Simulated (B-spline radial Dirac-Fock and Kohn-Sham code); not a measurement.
Calculated with a radial B-spline solver, using relativistic Hartree-Fock (Dirac-Fock) wave functions, averaged over the configuration.

**Question.** This computed X-ray form factor belongs to an atom or ion in its tabulated ground configuration. Which?

```tsv
sin θ/λ (Å⁻¹)	f₀
0.05	19.995
0.08	19.988
0.1	19.980
0.15	19.956
0.25	19.879
0.39	19.706
1.02	18.116
2.07	13.770
2.62	11.482
```

**Answer.** Th⁷⁰⁺, with 20 electrons in [Ar] 3d2. f₀ tends to the number of electrons as s goes to zero, which the first rows give only roughly, and the rate of fall reflects the nuclear charge, 90.

**Question.** This computed X-ray form factor belongs to an atom or ion in its tabulated ground configuration. Which?

```
sin θ/λ (Å⁻¹)      f₀
         0.25  44.969
         0.35  44.014
          0.4  43.433
         0.45  42.789
          0.5  42.088
          0.7  38.819
            1  33.170
            2  18.685
            3  13.231
```

**Answer.** Am⁴⁹⁺, with 46 electrons in [Kr] 4d10. f₀ tends to the number of electrons as s goes to zero, which the first rows give only roughly, and the rate of fall reflects the nuclear charge, 95.
